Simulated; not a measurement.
Values are calculated unless marked as measured or tabulated.
All-electron atom: Pu42+ in [Kr] 4d10 4f6 (the NIST ground configuration). Code: a radial shooting solver on a logarithmic mesh with Libxc functionals. Model: Dirac Kohn-Sham, exchange-only PBE, spin-unpolarised, spherical densities, finite nucleus; open shells fill j = l - 1/2 first; Fermi nuclear charge, rms radius 5.8948 fm.

Spin-orbit splittings of the eigenvalues, e(l+1/2) - e(l-1/2), with zeta = 2 splitting/(2l+1) and mean radii in bohr:

| shell | occ. | splitting (eV) | zeta (eV) | <r> j=l-1/2 | <r> j=l+1/2 |
|---|---|---|---|---|---|
| 2p | 6 | 4263 | 2842 | 0.04412 | 0.05462 |
| 3p | 6 | 996.9 | 664.6 | 0.1331 | 0.1516 |
| 3d | 10 | 200.4 | 80.14 | 0.1305 | 0.1359 |
| 4p | 6 | 292.6 | 195.0 | 0.2941 | 0.3252 |
| 4d | 10 | 56.69 | 22.68 | 0.3155 | 0.3241 |
| 4f | 6 | 16.67 | 4.763 | 0.2985 | 0.3023 |

Time and hardware: the run behind this needed 0.15 s of wall time on one thread (processor not recorded).
